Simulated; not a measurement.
By single points with PBE-D3(BJ)/def2-SVP it is the lowest of the spin states computed. This state lies 0.32 eV below the broken-symmetry singlet at the restricted geometry.

Species: OV0 centre in C33OH36, multiplicity 3 (charge 0, multiplicity 3).

All values below come from PBE-D3(BJ)/def2-SVP. No frequencies were computed at this level.

Input:
```yaml
crystal:
  periodic: [false, false, false]
  atoms:
    - { symbol: O, position_ang: [-0.932924, -0.932692, 0.931824] }
    - { symbol: C, position_ang: [-0.900004, 0.942394, -0.941493] }
    - { symbol: C, position_ang: [0.941722, -0.900358, -0.94197] }
    - { symbol: C, position_ang: [0.941815, 0.941111, 0.901248] }
    - { symbol: C, position_ang: [-1.75629, -1.755353, 0.041362] }
    - { symbol: C, position_ang: [-1.75043, -0.000236, -1.756958] }
    - { symbol: C, position_ang: [-1.756208, -0.04295, 1.755362] }
    - { symbol: C, position_ang: [-1.750342, 1.757012, 0.001948] }
    - { symbol: C, position_ang: [-0.001616, -1.750002, -1.757398] }
    - { symbol: C, position_ang: [-0.043588, -1.756594, 1.75491] }
    - { symbol: C, position_ang: [0.017299, 1.782613, -1.78094] }
    - { symbol: C, position_ang: [-0.001457, 1.755763, 1.751674] }
    - { symbol: C, position_ang: [1.756057, -1.751314, 0.001132] }
    - { symbol: C, position_ang: [1.782214, 0.016732, -1.781354] }
    - { symbol: C, position_ang: [1.756116, -0.002849, 1.751261] }
    - { symbol: C, position_ang: [1.782287, 1.781306, -0.015111] }
    - { symbol: C, position_ang: [-2.628587, -0.872216, -0.84988] }
    - { symbol: C, position_ang: [-2.62849, 0.849153, 0.873107] }
    - { symbol: C, position_ang: [-0.873853, -2.627908, -0.850331] }
    - { symbol: C, position_ang: [-0.8758, -0.874672, -2.649816] }
    - { symbol: C, position_ang: [-0.873725, 0.847867, 2.628731] }
    - { symbol: C, position_ang: [-0.875659, 2.649013, 0.877195] }
    - { symbol: C, position_ang: [0.847908, -2.629171, 0.872284] }
    - { symbol: C, position_ang: [0.847967, -0.874823, 2.628327] }
    - { symbol: C, position_ang: [0.886964, 0.887086, -2.66381] }
    - { symbol: C, position_ang: [0.887011, 2.664626, -0.884621] }
    - { symbol: C, position_ang: [2.648721, -0.877308, 0.876383] }
    - { symbol: C, position_ang: [2.664903, 0.885746, -0.885028] }
    - { symbol: C, position_ang: [-3.53745, -0.005224, 0.005349] }
    - { symbol: C, position_ang: [-0.007127, -3.537444, 0.004462] }
    - { symbol: C, position_ang: [0.001799, 0.00262, -3.5372] }
    - { symbol: C, position_ang: [-0.00699, -0.007818, 3.537441] }
    - { symbol: C, position_ang: [0.001925, 3.537208, 0.000713] }
    - { symbol: C, position_ang: [3.537189, -0.000025, -0.000109] }
    - { symbol: H, position_ang: [-2.391496, -2.390342, 0.683852] }
    - { symbol: H, position_ang: [-2.438046, 0.57302, -2.412154] }
    - { symbol: H, position_ang: [-2.391402, -0.686021, 2.389797] }
    - { symbol: H, position_ang: [-2.437928, 2.412788, -0.570643] }
    - { symbol: H, position_ang: [0.571116, -2.43779, -2.412937] }
    - { symbol: H, position_ang: [-0.68672, -2.391685, 2.389394] }
    - { symbol: H, position_ang: [-0.568064, 2.449344, -2.447022] }
    - { symbol: H, position_ang: [0.571285, 2.410638, 2.440055] }
    - { symbol: H, position_ang: [2.411361, -2.439149, -0.571813] }
    - { symbol: H, position_ang: [2.448504, -0.568832, -2.447752] }
    - { symbol: H, position_ang: [2.41147, 0.569365, 2.439663] }
    - { symbol: H, position_ang: [2.448634, 2.447152, 0.570996] }
    - { symbol: H, position_ang: [-3.232211, -1.548602, -1.467693] }
    - { symbol: H, position_ang: [-3.232044, 1.466357, 1.550082] }
    - { symbol: H, position_ang: [-1.550709, -3.231026, -1.468129] }
    - { symbol: H, position_ang: [-1.51304, -1.511446, -3.280867] }
    - { symbol: H, position_ang: [-1.55055, 1.465117, 3.23245] }
    - { symbol: H, position_ang: [-1.512855, 3.27946, 1.514571] }
    - { symbol: H, position_ang: [1.464919, -3.23325, 1.54901] }
    - { symbol: H, position_ang: [1.464982, -1.552139, 3.231735] }
    - { symbol: H, position_ang: [1.516051, 1.515961, -3.306717] }
    - { symbol: H, position_ang: [1.516129, 3.30808, -1.512927] }
    - { symbol: H, position_ang: [3.278958, -1.515026, 1.513448] }
    - { symbol: H, position_ang: [3.308559, 1.514648, -1.513339] }
    - { symbol: H, position_ang: [-4.159259, 0.628628, -0.627881] }
    - { symbol: H, position_ang: [-4.199517, -0.622533, 0.622103] }
    - { symbol: H, position_ang: [0.626276, -4.159413, -0.629071] }
    - { symbol: H, position_ang: [-0.624662, -4.199379, 0.621178] }
    - { symbol: H, position_ang: [0.621841, -0.627756, -4.180222] }
    - { symbol: H, position_ang: [-0.628334, 0.6232, -4.179966] }
    - { symbol: H, position_ang: [0.626465, 0.6251, 4.159965] }
    - { symbol: H, position_ang: [-0.624547, -0.625142, 4.198813] }
    - { symbol: H, position_ang: [0.622041, 4.179611, 0.631632] }
    - { symbol: H, position_ang: [-0.62821, 4.180579, -0.619206] }
    - { symbol: H, position_ang: [4.18008, 0.619581, 0.630809] }
    - { symbol: H, position_ang: [4.180065, -0.630393, -0.620308] }
basis:
  gaussian: { orbitals: def2-svp }
hamiltonian:
  xc: pbe
  dispersion: d3bj
relax:
  max_steps: 150
  f_tol: 0.02
scf:
  lower_state_search: light
magnetization:
  spin_polarized: true
  initial_magnetization: 2
```

Output:

```
Functional definition: PBE
7445 factors; their error is unknown
mean field evaluation 1: about -36722.0358 eV, gradient 1.0e2 eV
mean field evaluation 2: about -36115.4803 eV, gradient 3.6e2 eV
mean field evaluation 4: about -36774.3238 eV, gradient 2.8e1 eV
mean field evaluation 8: about -36777.6384 eV, gradient 6.0e-1 eV
mean field evaluation 16: about -36777.2292 eV, gradient 3.0e-2 eV
mean field evaluation 32: about -36775.5504 eV, gradient 2.8e0 eV
mean field -36777.22918617 eV, -1351.5382440904 hartree, gradient 3.8e-5 eV, S^2 2.008851; 2 other end points of the search recorded, 0 dependent functions left out
reference -36777.22924955 eV, -1351.5382464197 hartree; 122, 120 occupied and 534, 536 virtual orbitals, 7445 factors
relax step   1: F+E_penalty+E_count = -36781.09267065 eV  Δ(F+E_penalty+E_count) = +0.000e0 eV  max|allowed force component| = 1.728e0 eV/Å  Δτ_max = 0.0000 Å  (71 SCF iters, accepted)
these checks for a lower state are left out or cut short: starts, cluster_reference, orbital_swaps, neighbouring_geometries, increment
7445 factors; their error is unknown
mean field -36778.18244154 eV, -1351.5732755793 hartree, gradient 5.5e-5 eV, S^2 2.012853; 0 other end points of the search recorded, 0 dependent functions left out
reference -36778.18250558 eV, -1351.5732779327 hartree; 122, 120 occupied and 534, 536 virtual orbitals, 7445 factors
relax step   2: F+E_penalty+E_count = -36781.94571565 eV  Δ(F+E_penalty+E_count) = -8.530e-1 eV  max|allowed force component| = 7.094e-1 eV/Å  Δτ_max = 0.1423 Å  (40 SCF iters, accepted)
these checks for a lower state are left out or cut short: starts, cluster_reference, orbital_swaps, neighbouring_geometries, increment
7445 factors; their error is unknown
mean field -36778.31734101 eV, -1351.5782330431 hartree, gradient 3.0e-5 eV, S^2 2.015020; 0 other end points of the search recorded, 0 dependent functions left out
reference -36778.31740516 eV, -1351.5782354007 hartree; 122, 120 occupied and 534, 536 virtual orbitals, 7445 factors
relax step   3: F+E_penalty+E_count = -36782.05211065 eV  Δ(F+E_penalty+E_count) = -1.064e-1 eV  max|allowed force component| = 2.136e-1 eV/Å  Δτ_max = 0.0529 Å  (41 SCF iters, accepted)
these checks for a lower state are left out or cut short: starts, cluster_reference, orbital_swaps, neighbouring_geometries, increment
7445 factors; their error is unknown
mean field -36778.33446737 eV, -1351.5788624255 hartree, gradient 2.7e-5 eV, S^2 2.015720; 0 other end points of the search recorded, 0 dependent functions left out
reference -36778.33453163 eV, -1351.5788647867 hartree; 122, 120 occupied and 534, 536 virtual orbitals, 7445 factors
relax step   4: F+E_penalty+E_count = -36782.06664115 eV  Δ(F+E_penalty+E_count) = -1.453e-2 eV  max|allowed force component| = 7.153e-2 eV/Å  Δτ_max = 0.0138 Å  (41 SCF iters, accepted)
these checks for a lower state are left out or cut short: starts, cluster_reference, orbital_swaps, neighbouring_geometries, increment
7445 factors; their error is unknown
mean field -36778.33346781 eV, -1351.5788256923 hartree, gradient 2.5e-5 eV, S^2 2.015953; 0 other end points of the search recorded, 0 dependent functions left out
reference -36778.33353205 eV, -1351.5788280529 hartree; 122, 120 occupied and 534, 536 virtual orbitals, 7445 factors
relax step   5: F+E_penalty+E_count = -36782.06823687 eV  Δ(F+E_penalty+E_count) = -1.596e-3 eV  max|allowed force component| = 1.645e-2 eV/Å  Δτ_max = 0.0075 Å  (42 SCF iters, accepted)
7445 factors; their error is unknown
mean field evaluation 64: about -36778.3335 eV, gradient 3.8e-5 eV
mean field evaluation 96: about -36776.3724 eV, gradient 1.5e0 eV
mean field -36778.33346781 eV, -1351.5788256923 hartree, gradient 3.8e-5 eV, S^2 2.015953; 5 other end points of the search recorded, 0 dependent functions left out
reference -36778.33353205 eV, -1351.5788280529 hartree; 122, 120 occupied and 534, 536 virtual orbitals, 7445 factors
Total energy: -36782.06830110 eV, -1351.7160782842 hartree
Atom 0 at    -1.012776    -1.012467     1.011618 Å, force     0.002272     0.002365    -0.001955 eV/Å
Atom 1 at    -1.031077     1.051302    -1.050181 Å, force     0.004345    -0.004583     0.004587 eV/Å
Atom 2 at     1.050496    -1.031415    -1.050673 Å, force    -0.004580     0.004341     0.004590 eV/Å
Atom 3 at     1.050128     1.049301     1.031973 Å, force    -0.004563    -0.004563    -0.004285 eV/Å
Atom 4 at    -1.813695    -1.812705    -0.009498 Å, force     0.008388     0.008370    -0.002679 eV/Å
Atom 5 at    -1.794104    -0.000277    -1.802575 Å, force     0.003488    -0.016446    -0.004380 eV/Å
Atom 6 at    -1.813650     0.007948     1.812813 Å, force     0.008245     0.002658    -0.008417 eV/Å
Atom 7 at    -1.794139     1.802708     0.002031 Å, force     0.003658     0.004325     0.016423 eV/Å
Atom 8 at    -0.001680    -1.793686    -1.803000 Å, force    -0.016449     0.003512    -0.004359 eV/Å
Atom 9 at     0.007378    -1.814086     1.812380 Å, force     0.002817     0.008164    -0.008351 eV/Å
Atom 10 at     0.010757     1.814240    -1.812541 Å, force     0.016125    -0.002405     0.002420 eV/Å
Atom 11 at    -0.001582     1.801222     1.795275 Å, force    -0.016282     0.004226    -0.003589 eV/Å
Atom 12 at     1.801730    -1.795138     0.001184 Å, force     0.004320     0.003667     0.016425 eV/Å
Atom 13 at     1.813827     0.010180    -1.812966 Å, force    -0.002402     0.016131     0.002435 eV/Å
Atom 14 at     1.801648    -0.003003     1.794850 Å, force     0.004220    -0.016283    -0.003597 eV/Å
Atom 15 at     1.813671     1.812670    -0.008784 Å, force    -0.002408    -0.002409    -0.016322 eV/Å
Atom 16 at    -2.657648    -0.870536    -0.863259 Å, force    -0.006023    -0.001674     0.010272 eV/Å
Atom 17 at    -2.657677     0.862608     0.871438 Å, force    -0.005907    -0.010370     0.001688 eV/Å
Atom 18 at    -0.872192    -2.656975    -0.863682 Å, force    -0.001676    -0.006020     0.010275 eV/Å
Atom 19 at    -0.881608    -0.880499    -2.678979 Å, force     0.010072     0.010060    -0.003256 eV/Å
Atom 20 at    -0.872080     0.861261     2.657839 Å, force    -0.001698    -0.010300     0.005947 eV/Å
Atom 21 at    -0.881525     2.678190     0.883046 Å, force     0.009860     0.003263    -0.010055 eV/Å
Atom 22 at     0.861359    -2.658364     0.870608 Å, force    -0.010411    -0.005863     0.001687 eV/Å
Atom 23 at     0.861412    -0.873188     2.657430 Å, force    -0.010332    -0.001689     0.005919 eV/Å
Atom 24 at     0.886111     0.886249    -2.683517 Å, force    -0.006187    -0.006190    -0.001728 eV/Å
Atom 25 at     0.886176     2.684359    -0.883895 Å, force    -0.006252     0.001707     0.006292 eV/Å
Atom 26 at     2.677919    -0.883211     0.882207 Å, force     0.003263     0.009859    -0.010058 eV/Å
Atom 27 at     2.684644     0.884902    -0.884318 Å, force     0.001704    -0.006261     0.006291 eV/Å
Atom 28 at    -3.562796    -0.004330     0.004436 Å, force    -0.010360    -0.001691     0.001666 eV/Å
Atom 29 at    -0.006278    -3.562803     0.003595 Å, force    -0.001702    -0.010364     0.001664 eV/Å
Atom 30 at     0.001002     0.001835    -3.566328 Å, force     0.000381     0.000390    -0.011165 eV/Å
Atom 31 at    -0.006106    -0.006949     3.562738 Å, force    -0.001603    -0.001597     0.010412 eV/Å
Atom 32 at     0.001218     3.566312     0.001642 Å, force     0.000388     0.011246    -0.000413 eV/Å
Atom 33 at     3.566319    -0.000749     0.000803 Å, force     0.011247     0.000389    -0.000415 eV/Å
Atom 34 at    -2.466872    -2.465672     0.616428 Å, force     0.001057     0.001057     0.003655 eV/Å
Atom 35 at    -2.532249     0.487431    -2.509606 Å, force    -0.000766    -0.001462    -0.000767 eV/Å
Atom 36 at    -2.466802    -0.618513     2.465300 Å, force     0.001004    -0.003637    -0.001065 eV/Å
Atom 37 at    -2.532171     2.510286    -0.485075 Å, force    -0.000725     0.000826     0.001515 eV/Å
Atom 38 at     0.485455    -2.531932    -2.510321 Å, force    -0.001459    -0.000771    -0.000770 eV/Å
Atom 39 at    -0.619278    -2.467054     2.464866 Å, force    -0.003666     0.001035    -0.001091 eV/Å
Atom 40 at    -0.495602     2.529117    -2.527072 Å, force     0.002000     0.001417    -0.001316 eV/Å
Atom 41 at     0.486004     2.507750     2.533979 Å, force    -0.001510     0.000829     0.000726 eV/Å
Atom 42 at     2.508787    -2.533443    -0.486262 Å, force     0.000833    -0.000735     0.001510 eV/Å
Atom 43 at     2.528257    -0.496401    -2.527786 Å, force     0.001421     0.001995    -0.001319 eV/Å
Atom 44 at     2.508618     0.484020     2.533503 Å, force     0.000832    -0.001509     0.000728 eV/Å
Atom 45 at     2.528261     2.526748     0.498637 Å, force     0.001369     0.001369    -0.002074 eV/Å
Atom 46 at    -3.276222    -1.556317    -1.484829 Å, force     0.000811     0.003227    -0.001743 eV/Å
Atom 47 at    -3.276201     1.483590     1.557805 Å, force     0.000791     0.001691    -0.003205 eV/Å
Atom 48 at    -1.558460    -3.275024    -1.485235 Å, force     0.003228     0.000807    -0.001742 eV/Å
Atom 49 at    -1.527205    -1.525590    -3.318454 Å, force     0.001335     0.001336     0.000937 eV/Å
Atom 50 at    -1.558316     1.482180     3.276572 Å, force     0.003181     0.001757    -0.000840 eV/Å
Atom 51 at    -1.526936     3.317076     1.528897 Å, force     0.001371    -0.000841    -0.001350 eV/Å
Atom 52 at     1.482161    -3.277388     1.556686 Å, force     0.001695     0.000782    -0.003202 eV/Å
Atom 53 at     1.482098    -1.559913     3.275852 Å, force     0.001764     0.003177    -0.000835 eV/Å
Atom 54 at     1.527254     1.527192    -3.328742 Å, force    -0.000954    -0.000951    -0.001381 eV/Å
Atom 55 at     1.527431     3.330085    -1.524222 Å, force    -0.000947     0.001388     0.000964 eV/Å
Atom 56 at     3.316602    -1.529126     1.527756 Å, force    -0.000840     0.001373    -0.001349 eV/Å
Atom 57 at     3.330572     1.525953    -1.524646 Å, force     0.001388    -0.000947     0.000964 eV/Å
Atom 58 at    -4.201172     0.637762    -0.637168 Å, force     0.000462    -0.000696     0.000723 eV/Å
Atom 59 at    -4.237856    -0.630013     0.629499 Å, force    -0.001209    -0.001971     0.001986 eV/Å
Atom 60 at     0.635314    -4.201378    -0.638311 Å, force    -0.000695     0.000463     0.000725 eV/Å
Atom 61 at    -0.632183    -4.237668     0.628644 Å, force    -0.001972    -0.001209     0.001987 eV/Å
Atom 62 at     0.629662    -0.634713    -4.226550 Å, force     0.001258    -0.000102    -0.002371 eV/Å
Atom 63 at    -0.635357     0.631001    -4.226251 Å, force    -0.000101     0.001258    -0.002372 eV/Å
Atom 64 at     0.635632     0.634285     4.201845 Å, force    -0.000791    -0.000795    -0.000403 eV/Å
Atom 65 at    -0.631930    -0.632586     4.237134 Å, force    -0.001986    -0.001986     0.001147 eV/Å
Atom 66 at     0.629982     4.225578     0.639082 Å, force     0.001271     0.002344     0.000094 eV/Å
Atom 67 at    -0.634917     4.227365    -0.626579 Å, force    -0.000111     0.002358    -0.001263 eV/Å
Atom 68 at     4.226080     0.627502     0.638236 Å, force     0.002344     0.001269     0.000094 eV/Å
Atom 69 at     4.226875    -0.637099    -0.627724 Å, force     0.002357    -0.000113    -0.001263 eV/Å
Dipole moment:    -0.747528    -0.747288     0.746410 e Å
```

Cost: very roughly 29 core-minutes.
